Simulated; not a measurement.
Q: Successive ionisation energies (eV) of one element, from differences of total energies of ions in their ground configurations, starting at charge 35: 1260.3, 1300.0, 1340.0, 1527.9, 1572.6, 1706.1, 1752.0, 2079.1, 2157.0. All-electron calculation, Dirac Kohn-Sham, PBE, spin-unpolarised, spherical densities, finite nucleus; open shells fill j = l - 1/2 first; Fermi nuclear charge, rms radius 5.9 fm (estimated from 0.836 A^(1/3) + 0.57 fm). Program: a radial shooting solver on a logarithmic mesh with Libxc functionals. Which element is it?

A: Nobelium (Z = 102). The first species listed is No35+ in [Kr] 4d10 4f14 5s2 5p5, the last No43+ in [Kr] 4d10 4f13.

Timing: 10 timed runs behind this took 0.15 to 5.2 s of wall time each (median 0.17 s), on one thread (processor not recorded).
